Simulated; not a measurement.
Correlation energies from several functionals, in hartree. Species: N [He] 2s2 2p3; Rb4+ [Ar] 3d10 4s2 4p3; Cf91+ [He] 2s2 2p3; Be [He] 2s2; Cs [Xe] 6s1. Method: non-relativistic Kohn-Sham, exchange-only B88, spin-polarised, spherical densities, point nucleus; computed with a radial shooting solver on a logarithmic mesh with Libxc functionals. Every spin shell is full or empty, so the densities are truly spherical. Functionals are evaluated on that one density, not self-consistently.

| functional | N | Rb4+ | Cf91+ | Be | Cs |
|---|---|---|---|---|---|
| PW92 | -0.42560 | -3.1300 | -0.97559 | -0.22383 | -5.2559 |
| VWN5 | -0.42801 | -3.1449 | -0.97739 | -0.22457 | -5.2783 |
| Wigner | -0.26691 | -1.7026 | -0.30216 | -0.18329 | -2.9006 |
| PBE | -0.17758 | -1.6456 | -0.23111 | -0.084758 | -2.9535 |
| PBEsol | -0.21375 | -1.8851 | -0.28835 | -0.10380 | -3.3387 |
| OP (B88) | -0.19274 | -1.5778 | -0.30287 | -0.099352 | -2.6979 |
| SCAN | -0.18004 | -1.6502 | -0.24389 | -0.083086 | -2.9510 |
| r2SCAN | -0.18109 | -1.6642 | -0.24655 | -0.083267 | -2.9700 |
| B95 | -0.18990 | -2.0129 | -0.45981 | -0.092262 | -3.6112 |

Run times: 5 timed runs behind this took 0.08 to 0.23 s of wall time each (median 0.1 s), on one thread (processor not recorded).
